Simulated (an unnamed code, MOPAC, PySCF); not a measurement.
Dimer: HF (SMILES F) (first 2 atoms) with H4OSi (SMILES O[SiH3]); geometry from B3LYP-D3(BJ)/def2-TZVP, rigid monomers moved along the line of their centres of mass till H2···O3 is 1.94 Å.
(charge 0, multiplicity 1):
```xyz
8

F      1.0115    -1.0279     0.1895
H      0.8410    -0.8343     1.0964
O      0.4132    -0.3811     2.9313
Si    -0.7899     0.6419     3.4788
H      0.9660    -0.8383     3.5710
H     -1.7608    -0.1062     4.3081
H     -1.4264     1.1661     2.2591
H     -0.2038     1.7341     4.2872
```

Monomers are frozen at their geometry in the pair; levels with a basis set take the counterpoise correction. Rows marked so take none.

Correlated levels freeze the cores. CBS: X⁻³ extrapolation of the correlation energy, Hartree–Fock from the larger set. Rows in 3-21G, 6-31G* carry no dispersion term and start afresh at each structure (6-31G* with six Cartesian d functions). MP2/6-31G* freezes PySCF's default core. The state reached by PM3 isn't checked.

Codes used: unnamed code; MOPAC for PM3 (differences of heats of formation); PySCF for 3-21G rows, 6-31G* rows, the dispersion terms.

Other levels give for the interaction energy: PBE/def2-TZVPPD -7.39; B3LYP/def2-TZVPPD -7.28; B3LYP-D3(BJ)/def2-TZVPPD -8.12; wB97M-V/def2-TZVPPD -7.67; MP2/CBS(aug-cc-pV(D+d)Z, aug-cc-pV(T+d)Z) + ΔCCSD(T)/aug-cc-pV(D+d)Z -7.51 kcal/mol.

Question: What do these common cheap choices give for the same quantity: PM3, HF/3-21G (no counterpoise), BP86/6-31G* (no counterpoise), B3LYP/3-21G (no counterpoise), B3LYP/6-31G*, M06-2X/6-31G* (no counterpoise), MP2/6-31G*, MP2/6-31G* (no counterpoise)?

Answer: PM3 -4.95; HF/3-21G (no counterpoise) -13.52; BP86/6-31G* (no counterpoise) -8.15; B3LYP/3-21G (no counterpoise) -13.76; B3LYP/6-31G* -7.76; M06-2X/6-31G* (no counterpoise) -9.33; MP2/6-31G* -7.70; MP2/6-31G* (no counterpoise) -9.32 kcal/mol. They span -13.76 to -4.95 kcal/mol.
